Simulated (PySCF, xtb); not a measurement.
trans-(1S,2S)-1,2-dimethylcyclopropane (C5H10), SMILES C[C@H]1C[C@@H]1C.

xtb with GFN2-xTB at its own geometry gives an orbital gap of 9.52 eV and a dipole moment of 0.12 D.

Geometry optimised at PBE0-D3(BJ)/def2-SVP.

Problem. What does PBE/def2-TZVP in PySCF give? (Estimate from the structure and the level; the computed values follow.)

Solution. gap 7.05 eV (levels -6.33 and 0.72 eV), dipole 0.12 D.
